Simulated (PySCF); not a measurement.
# Structure from NMR data

The spectra below were simulated for a compound C₇H₄F₂.

1H NMR (400 MHz, computed): δ 7.92 (m, 2H), 7.92 (m, 2H).

13C{1H} NMR (computed): δ 139.5 (CH, 2C), 138.7 (C, 2C), 121.6 (CH, 2C), 109.2 (C).

Single conformer, no relativistic terms, isolated molecule, averaged over atoms made equivalent by symmetry, fast rotation or ring inversion. Geometry: GFN2-xTB; σ from GIAO-PBE0/pcSseg-1; PySCF 2.14.0 with density-fitted response routines.

δ = σ(ref) − σ, references computed at the same level: 1H and 13C against TMS.

Task: Propose a structure and justify it.

Result: 
1. Rings plus π bonds: 5 (2 rings in the answer).
2. 4 carbon signals for 7 carbons: some carbons are equivalent by symmetry or fast rotation.
3. Carbon types of the structure: 3 × C, 4 × CH, which accounts for all hydrogens.
4. δC 139.5, 121.6: aromatic CH.
5. δC 138.7: substituted aromatic carbon.
6. δC 109.2: three-membered-ring carbon; 2 electronegative neighbours deshield it.
7. δH 7.92, 7.92: hydrogen on an aromatic CH; aromatic region.

The compound is `FC1(F)c2ccccc21`.

The data come from this structure; uniqueness wasn't tested.

Splittings by 19F in the carbon and heteronuclear signals aren't shown, as no couplings were computed. Shifts are as computed. Against solution values, carbons near 30 ppm lie about +3 ppm off and those near 130 ppm about +5 ppm. Of 1211 compounds with measured shifts, 218 miss one by over three times the rms of a fit or turn the order of signals round; such compounds aren't used in these exercises. Multiplicities follow the n + 1 count of equivalent neighbours, as no J values were calculated; m marks all less simple cases, F and P coupling included.

Run time: a run of the PBE0/pcSseg-1 NMR shielding calculation behind this (13 atoms in its input) took 22 s (wall time) on one thread of Intel Xeon Platinum 8488C, with a peak memory of 0.76 GiB. The host was shared with other jobs, which can slow a run.
